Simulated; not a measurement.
Reaction (formal hydrolysis of a Zn–N bond): `[NH2][Zn][O][SiH3]` + H₂O → `[OH][Zn][O][SiH3]` + NH₃

Gas-phase electronic energies from the program, PBE0-D4/def2-TZVP geometries. CCSD(T)/CBS adds triple-zeta CCSD(T) − MP2 to the extrapolated MP2 energy (def2 sets, frozen cores). This one scheme is used for every species. Functionals use def2-TZVPP. B3LYP here is the variant with VWN-RPA as its local correlation; programs differ in this. Scalar relativity is left out up to krypton. One conformer a species, not always the lowest.

`[NH2][Zn][O][SiH3]`:

Cartesian coordinates in Å:
```
N -0.718 -1.281 -2.487
Zn -0.452 -0.644 -0.817
O -0.336 -0.155 0.873
Si 0.435 0.861 1.873
H -1.058 -0.607 -3.161
H 0.071 -1.757 -2.902
H 1.916 0.796 1.697
H 0.024 2.277 1.642
H 0.118 0.509 3.283
```

H₂O:

Cartesian coordinates in Å:
```
O 0.279 0.259 0.082
H -0.231 -0.265 0.703
H -0.048 0.006 -0.785
```

`[OH][Zn][O][SiH3]`:

```xyz
8

O     0.022   -1.114    3.060
Zn   -0.258   -0.587    1.402
O    -0.699   -0.011   -0.196
Si   -0.098    0.688   -1.532
H     0.756   -1.720    3.175
H    -1.208    0.961   -2.483
H     0.586    1.977   -1.219
H     0.897   -0.194   -2.208
```

NH₃:

Cartesian coordinates in Å:
```
N -0.055 -0.103 0.257
H -0.903 0.072 -0.268
H 0.451 0.773 0.303
H 0.507 -0.742 -0.291
```

```
             level  ΔE (kJ/mol)
       LDA (SPW92)        -12.6
            B97M-V        -24.4
           ωB97M-V        -18.5
            B2PLYP        -21.3
             B3LYP        -21.5
         CAM-B3LYP        -21.4
    MP2/def2-TZVPP        -17.4
SCS-MP2/def2-QZVPP        -20.9
```

Task: What does CCSD(T)/CBS give? (An estimate is asked.)

Result: Computed: -18.6 kJ/mol. The listed levels differ from it by 6.0, -5.8, 0.1, -2.7, -2.9, -2.8, 1.2, -2.3 kJ/mol.

Largest T1 diagnostic among the species: 0.016.

In def2-TZVPP, CCSD(T) changes the Hartree–Fock value by +8.2 kJ/mol (the triples alone add +1.0 kJ/mol) and MP2 by +9.8 kJ/mol. At CCSD(T), def2-SVP lies −5.5 kJ/mol from the extrapolated value and def2-TZVPP −0.3 kJ/mol. Leaving LDA and LC-ωPBE aside and taking each functional with its dispersion term where it has one, the values spread over 7.8 kJ/mol, from B97M-V to PBE0-D4. LDA lies +5.7 kJ/mol from PBE without D4.

Wall times of runs on species here (3 to 9 atoms): CCSD(T)/def2-SVP single point (2 runs), 0.15 to 0.51 s each on 2 threads; PBE0-D4/def2-TZVPP single point (4 runs), 0.2 to 3.2 s each on 2 to 4 threads; LC-wPBE/def2-TZVPP single point (3 runs), 0.75 to 2.7 s each on 2 to 4 threads; wB97M-V/def2-TZVPP single point (4 runs), 0.55 to 13 s each on 2 to 4 threads; CCSD(T)/def2-QZVPP single point (2 runs), 1.4 to 10 s each on 2 threads; PBE0-D4/def2-TZVP vibrational analysis (4 runs), 0.8 s to 1.9 min each on 2 to 4 threads. They ran on various AMD EPYC and Arm Neoverse processors (where recorded). Some hosts were shared, and the program was a development build.
